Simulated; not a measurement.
Two isomers of CH3FGeOS: A = `[F][Ge]1([SH])[CH2][O]1`, B = `F[C]1(S)[O][GeH2]1`.

Computed with an electronic-structure code on PBE0-D4/def2-TZVP structures; ΔE is electronic, products minus reactants. CCSD(T)/CBS adds triple-zeta CCSD(T) − MP2 to the extrapolated MP2 energy (def2 sets, frozen cores). Functionals use def2-TZVPP. B3LYP here is the variant with VWN-RPA as its local correlation; programs differ in this. For Ge outer-core shells are correlated without core-valence functions, which leaves a few kJ/mol of doubt a bond. Scalar relativity is left out up to krypton. One conformer a species, not always the lowest.

Task: Which is lower in electronic energy at CCSD(T)/CBS, and by how much? (Best estimate.)

Result: The calculation gave: A, by 45.7 kcal/mol.

Task: Give E(B) − E(A) in kcal/mol with PBE-D4, CCSD(T)/def2-TZVPP, HF/def2-TZVPP, PBE0-D4, B3LYP-D4, CCSD/def2-TZVPP, MP2/def2-TZVPP. (Estimate.)

Result: the program gave: PBE-D4 39.7, CCSD(T)/def2-TZVPP 46.1, HF/def2-TZVPP 49.9, PBE0-D4 42.4, B3LYP-D4 42.9, CCSD/def2-TZVPP 47.1, MP2/def2-TZVPP 48.1. None reverses the order clearly.

Largest T1 diagnostic: 0.015.

In def2-TZVPP, CCSD(T) changes the Hartree–Fock value by −3.9 kcal/mol (the triples alone add −1.1 kcal/mol) and MP2 changes it by −1.9 kcal/mol. From PBE to PBE0 (25 % exact exchange), in def2-TZVPP and without D4, E(B) − E(A) moves by +2.6 kcal/mol.

Wall times of runs on species here (8 atoms): PBE-D4/def2-TZVPP single point (2 runs), 2.2 s each; PBE0-D4/def2-TZVPP single point (2 runs), 3 s each; B3LYP-D4/def2-TZVPP single point (2 runs), 4.4 s each; PBE0-D4/def2-TZVP relaxation (2 runs), 32 to 57 s each; CCSD(T)/def2-TZVPP single point (2 runs), 2.4 min each. They ran on 4 threads of Arm Neoverse V1. The hosts were shared, so the times are rough. The program was a development build.
